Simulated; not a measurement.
## Nudged elastic band run: B9HN9Cl

Input file:

```yaml
crystal:
  lattice:
    - [7.53, 0.0, 0.0]
    - [-3.765, 6.521171, 0.0]
    - [0.0, 0.0, 13.0]
  atoms:
    - { symbol: B, position: [-0.01484679, -0.0124992, 0.07737934] }
    - { symbol: "N", position: [0.20740714, 0.09871797, 0.07731659] }
    - { symbol: B, position: [-0.01468473, 0.3210138, 0.07771433] }
    - { symbol: "N", position: [0.20744339, 0.43208219, 0.07767102] }
    - { symbol: B, position: [-0.01484831, 0.65436497, 0.07743807] }
    - { symbol: "N", position: [0.2074069, 0.76540486, 0.07729772] }
    - { symbol: B, position: [0.31749108, -0.01289626, 0.07794705] }
    - { symbol: "N", position: [0.5407568, 0.09871692, 0.08085539] }
    - { symbol: B, position: [0.31850314, 0.32101115, 0.07769891] }
    - { symbol: "N", position: [0.54080143, 0.43210146, 0.07750394] }
    - { symbol: B, position: [0.31850796, 0.65421316, 0.07764647] }
    - { symbol: "N", position: [0.54080264, 0.76540634, 0.07732481] }
    - { symbol: B, position: [0.65240871, -0.01289112, 0.07796822] }
    - { symbol: "N", position: [0.8741121, 0.09871809, 0.0773682] }
    - { symbol: B, position: [0.6523887, 0.32197517, 0.07816859] }
    - { symbol: "N", position: [0.87410371, 0.43210056, 0.07751932] }
    - { symbol: B, position: [0.65201593, 0.65436358, 0.0774477] }
    - { symbol: "N", position: [0.87410626, 0.7654096, 0.07731148] }
    - { symbol: Cl, position: [0.52814586, 0.07976335, 0.34370419] }
    - { symbol: H, position: [0.53607657, 0.09171171, 0.24364216] }
basis:
  ecutwfc: 420.0
kpoints:
  mp_grid: { grid: [2, 2, 1] }
hamiltonian:
  xc: pbe
  dispersion: d3bj
scf:
  occupations: { method: gaussian, width: 0.05 }
  lower_state_search: "off"
neb:
  images: 5
  f_tol: 0.05
  initial_path: idpp
  max_iterations: 30
  final_atoms:
    - { symbol: B, position: [-0.01534007, -0.00144066, 0.07324924] }
    - { symbol: "N", position: [0.2108385, 0.11693477, 0.10203028] }
    - { symbol: B, position: [-0.00803569, 0.33579977, 0.06323645] }
    - { symbol: "N", position: [0.21490436, 0.44667778, 0.0629516] }
    - { symbol: B, position: [-0.00510436, 0.66902416, 0.06803728] }
    - { symbol: "N", position: [0.21413555, 0.77857, 0.07220052] }
    - { symbol: B, position: [0.33324938, -0.00545008, 0.110008] }
    - { symbol: "N", position: [0.54919288, 0.11362003, 0.07215832] }
    - { symbol: B, position: [0.32919707, 0.34310721, 0.07321698] }
    - { symbol: "N", position: [0.54760298, 0.44628115, 0.06857038] }
    - { symbol: B, position: [0.32522765, 0.67036975, 0.06558218] }
    - { symbol: "N", position: [0.54792851, 0.77982945, 0.06594392] }
    - { symbol: B, position: [0.65739895, 0.00252894, 0.06557346] }
    - { symbol: "N", position: [0.88109068, 0.11285613, 0.06292891] }
    - { symbol: B, position: [0.65873415, 0.33286016, 0.0679943] }
    - { symbol: "N", position: [0.8813924, 0.44636746, 0.06236425] }
    - { symbol: B, position: [0.65843456, 0.66932752, 0.06618773] }
    - { symbol: "N", position: [0.8814718, 0.78015457, 0.06863244] }
    - { symbol: Cl, position: [0.34562826, -0.01767621, 0.26492625] }
    - { symbol: H, position: [0.19945999, 0.12840659, 0.18189987] }
  order_check: true
```

Run as:

```bash
$ dft run input.yaml --threads 1 --pin off --max-ram 3072MiB --backend cpu --events-out ev --progress --plain --runs-dir out
```

Output, in part (warnings, iteration lines):

```
NEB end point (image 0): max|allowed force component| = 9.284e-3 eV/Å (the criterion of neb.relax_end_points is 1.000e-2)
NEB end point (image 6): max|allowed force component| = 1.332e-2 eV/Å (the criterion of neb.relax_end_points is 1.000e-2)
NEB iter   1: max|band force component| = 3.010e0 eV/Å  barrier→ = 1.9020 eV  barrier← = 0.8511 eV  Δτ_max = 0.2000 Å  (50 SCF iters)
NEB iter   2: max|band force component| = 2.567e0 eV/Å  barrier→ = 1.2845 eV  barrier← = 0.2336 eV  Δτ_max = 0.2000 Å  (39 SCF iters)
NEB iter   3: max|band force component| = 5.200e0 eV/Å  barrier→ = 1.0509 eV  barrier← = 0.0000 eV  Δτ_max = 0.1017 Å  (37 SCF iters)
NEB iter   4: max|band force component| = 1.049e0 eV/Å  barrier→ = 1.0509 eV  barrier← = 0.0000 eV  Δτ_max = 0.1983 Å  (35 SCF iters)
NEB iter   5: max|band force component| = 8.211e-1 eV/Å  barrier→ = 0.9241 eV  barrier← = -0.1268 eV  CI = image 5  Δτ_max = 0.2000 Å  (34 SCF iters)
NEB iter   6: max|band force component| = 1.536e0 eV/Å  barrier→ = 1.1603 eV  barrier← = 0.1095 eV  CI = image 5  Δτ_max = 0.1006 Å  (37 SCF iters)
NEB iter   7: max|band force component| = 5.587e-1 eV/Å  barrier→ = 1.1190 eV  barrier← = 0.0681 eV  CI = image 5  Δτ_max = 0.2000 Å  (32 SCF iters)
NEB iter   8: max|band force component| = 9.006e-2 eV/Å  barrier→ = 1.1083 eV  barrier← = 0.0574 eV  CI = image 5  Δτ_max = 0.2000 Å  (31 SCF iters)
NEB iter   9: max|band force component| = 5.501e-2 eV/Å  barrier→ = 1.1066 eV  barrier← = 0.0557 eV  CI = image 5  Δτ_max = 0.2000 Å  (31 SCF iters)
NEB iter  10: max|band force component| = 7.259e-2 eV/Å  barrier→ = 1.1065 eV  barrier← = 0.0556 eV  CI = image 5  Δτ_max = 0.1001 Å  (31 SCF iters)
NEB iter  11: max|band force component| = 1.115e-1 eV/Å  barrier→ = 1.1065 eV  barrier← = 0.0556 eV  CI = image 5  Δτ_max = 0.0502 Å  (30 SCF iters)
NEB iter  12: max|band force component| = 2.075e-2 eV/Å  barrier→ = 1.1065 eV  barrier← = 0.0556 eV  CI = image 5  CI's point: of a kind that is not told: the force calls were inconclusive, a negative curvature could not be distinguished from the path's own, the only one lies far off the path, or fixed occupations may fill a level only in part  Δτ_max = 0.0000 Å  (416 SCF iters)
```

The forces met the threshold. The profile has 2 maxima (images 2, 5) with wells between them (image 3): this band takes more than one step, which may be the mechanism or a detour left from its start path. By the program's own check the climbing image is of a kind that is not told: the force calls were inconclusive, a negative curvature could not be distinguished from the path's own, the only one lies far off the path, or fixed occupations may fill a level only in part (lowest curvatures found: -2.21 and 0.54 eV/Å²). Limits of this set-up: slab without dipole correction.

Final band (atoms are numbered from 1 in the order of the input):

| image | path coordinate (Å) | energy (eV) | Cl19–H20 (Å) | N2–H20 (Å) | B7–Cl19 (Å) |
| --- | --- | --- | --- | --- | --- |
| 0 | 0.00 | 0.00 | 1.30 | 3.31 | 3.72 |
| 1 | 0.97 | 0.02 | 1.30 | 2.99 | 3.58 |
| 2 | 1.94 | 0.04 | 1.29 | 2.58 | 3.59 |
| 3 | 2.90 | 0.01 | 1.30 | 2.26 | 3.60 |
| 4 | 3.87 | 0.07 | 1.32 | 1.96 | 3.09 |
| 5 | 4.84 | 1.11 | 1.88 | 1.11 | 2.29 |
| 6 | 5.23 | 1.05 | 2.19 | 1.05 | 2.02 |

The run took 13 min on 1 thread of Arm Neoverse V2 (shared host), peak memory 1.1 GiB.
